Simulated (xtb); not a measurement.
xtb input (GFN2-xTB):

```bash
xtb mol.xyz --gfn 2 --ohess tight --chrg 0 --uhf 5
```
mol.xyz:
```
2

Mo    -0.01396314    -0.01994352    -0.83585716
H      0.01891619     0.01476618     0.86865906
```

Output:

```
           -------------------------------------------------
          |                Calculation Setup                |
           -------------------------------------------------

           -------------------------------------------------
          |                 G F N 2 - x T B                 |
           -------------------------------------------------

        Reference                      10.1021/acs.jctc.8b01176
      * Hamiltonian:
        H0-scaling (s, p, d)           1.850000    2.230000    2.230000
        zeta-weighting                 0.500000
      * Dispersion:
        s8                             2.700000
        a1                             0.520000
        a2                             5.000000
        s9                             5.000000
      * Repulsion:
        kExp                           1.500000    1.000000
        rExp                           1.000000
      * Coulomb:
        alpha                          2.000000
        third order                    shell-resolved
        anisotropic                    true
        a3                             3.000000
        a5                             4.000000
        cn-shift                       1.200000
        cn-exp                         4.000000
        max-rad                        5.000000

          ...................................................
          :                      SETUP                      :
          :.................................................:
          :  # basis functions                  11          :
          :  # atomic orbitals                  10          :
          :  # shells                            4          :
          :  # electrons                         7          :
          :  max. iterations                   250          :
          :  Hamiltonian                  GFN2-xTB          :
          :  restarted?                      false          :
          :  GBSA solvation                  false          :
          :  PC potential                    false          :
          :  electronic temp.          300.0000000     K    :
          :  accuracy                    1.0000000          :
          :  -> integral cutoff          0.2500000E+02      :
          :  -> integral neglect         0.1000000E-07      :
          :  -> SCF convergence          0.1000000E-05 Eh   :
          :  -> wf. convergence          0.1000000E-03 e    :
          :  Broyden damping             0.4000000          :
          :  net charge                          0          :
          :  unpaired electrons                  5          :
          ...................................................

 iter      E             dE          RMSdq      gap      omega  full diag
   1     -2.3302196 -0.233022E+01  0.169E+01    1.58       0.0  T
   2     -2.3323454 -0.212574E-02  0.759E+00    1.69       1.0  T
   3     -2.3331009 -0.755582E-03  0.354E+00    1.40       1.0  T
   4     -2.3332648 -0.163854E-03  0.100E+00    1.39       1.0  T
   5     -2.3331730  0.918324E-04  0.137E+00    1.56       1.0  T
   6     -2.3332874 -0.114474E-03  0.187E-01    1.50       1.0  T
[...]
largest (>0.10) Wiberg bond orders for each atom

 ---------------------------------------------------------------------------
     #   Z sym  total        # sym  WBO       # sym  WBO       # sym  WBO
 ---------------------------------------------------------------------------
     1  42 Mo   0.972 --     2 H    0.972
     2   1 H    0.972 --     1 Mo   0.972
 ---------------------------------------------------------------------------

Topologies differ in total number of bonds
Writing topology from bond orders to xtbtopo.mol

molecular dipole:
                 x           y           z       tot (Debye)
 q only:       -0.010      -0.010      -0.504
   full:       -0.036      -0.038      -1.873       4.762
molecular quadrupole (traceless):
                xx          xy          yy          xz          yz          zz
 q only:        0.015      -0.000       0.016      -0.004       0.003      -0.031
  q+dip:       -2.222       0.003      -2.221       0.117       0.151       4.443
   full:       -2.097       0.003      -2.096       0.110       0.144       4.193

           -------------------------------------------------
          |                Geometry Summary                 |
           -------------------------------------------------

      molecular mass/u    :       96.9677293
   center of mass at/Å    :       -0.0124968      -0.0183939      -0.7596950
  moments of inertia/u·Å² :       -0.5457609E-18   0.2508286E+01   0.2508286E+01
Molecule has the following symmetry elements: (Cinf) (sigma)
It seems to be the Cinfv point group
rotational constants/cm⁻¹ :       -0.3088831E+20   0.6720777E+01   0.6720777E+01

           -------------------------------------------------
          |               Frequency Printout                |
           -------------------------------------------------
 vibrational frequencies (cm⁻¹)
eigval :        0.00     0.00     0.00     0.00     0.00  2017.54
 reduced masses (amu)
   1:  1.99   2:  1.99   3: 94.97   4: 94.97   5: 94.97   6:  1.99
 IR intensities (km·mol⁻¹)
   1:381.99   2:381.98   3:  0.00   4:  0.00   5:  0.00   6: 67.97
 Raman intensities (Ä⁴*amu⁻¹)
   1:  0.00   2:  0.00   3:  0.00   4:  0.00   5:  0.00   6:  0.00
 output can be read by thermo (or use thermo option).
 writing <g98.out> molden fake output.
 recommended (thermochemical) frequency scaling factor: 1.0
           -------------------------------------------------
          |             Thermodynamic Functions             |
           -------------------------------------------------

cin symmetry found (for desy threshold:  0.10E+00) used in thermo

          ...................................................
          :                      SETUP                      :
          :.................................................:
          :  # frequencies                           1      :
          :  # imaginary freq.                       0      :
          :  linear?                              true      :
          :  only rotor calc.                    false      :
          :  symmetry                              cin      :
          :  rotational number                       1      :
          :  scaling factor                  1.0000000      :
          :  rotor cutoff                   50.0000000 cm⁻¹ :
          :  imag. cutoff                  -20.0000000 cm⁻¹ :
          :.................................................:

    mode    ω/cm⁻¹     T·S(HO)/kcal·mol⁻¹    T·S(FR)/kcal·mol⁻¹   T·S(vib)
   ------------------------------------------------------------------------
   ------------------------------------------------------------------------

   temp. (K)  partition function   enthalpy   heat capacity  entropy
                                   cal/mol     cal/K/mol   cal/K/mol   J/K/mol
 298.15  VIB   1.00                    0.341      0.011      0.001
         ROT   30.8                  592.502      1.987      8.801
         INT   30.8                  592.843      1.998      8.802
         TR   0.924E+27             1481.254      4.968     39.608
         TOT                        2074.0965     6.9665    48.4103   202.5486

       T/K    H(0)-H(T)+PV         H(T)/Eh          T*S/Eh         G(T)/Eh
   ------------------------------------------------------------------------
    298.15    0.330528E-02    0.790158E-02    0.230013E-01   -0.150997E-01
   ------------------------------------------------------------------------

         :::::::::::::::::::::::::::::::::::::::::::::::::::::
         ::                  THERMODYNAMIC                  ::
         :::::::::::::::::::::::::::::::::::::::::::::::::::::
         :: total free energy          -2.348866124339 Eh   ::
         ::.................................................::
         :: total energy               -2.333766413060 Eh   ::
         :: zero point energy           0.004596292111 Eh   ::
         :: G(RRHO) w/o ZPVE           -0.019696003390 Eh   ::
         :: G(RRHO) contrib.           -0.015099711279 Eh   ::
         :::::::::::::::::::::::::::::::::::::::::::::::::::::

optimized geometry written to: xtbopt.xyz

           -------------------------------------------------
          | TOTAL ENERGY               -2.333766413060 Eh   |
          | TOTAL ENTHALPY             -2.325864837741 Eh   |
          | TOTAL FREE ENERGY          -2.348866124339 Eh   |
          | GRADIENT NORM               0.000251925548 Eh/α |
          | HOMO-LUMO GAP               1.696142811027 eV   |
           -------------------------------------------------

------------------------------------------------------------------------
Note: The following floating-point exceptions are signalling: IEEE_UNDERFLOW_FLAG IEEE_DENORMAL
normal termination of xtb
------------------------------------------------------------------------
 total:
 SCF:
 ANC optimizer:
 analytical hessian:
```
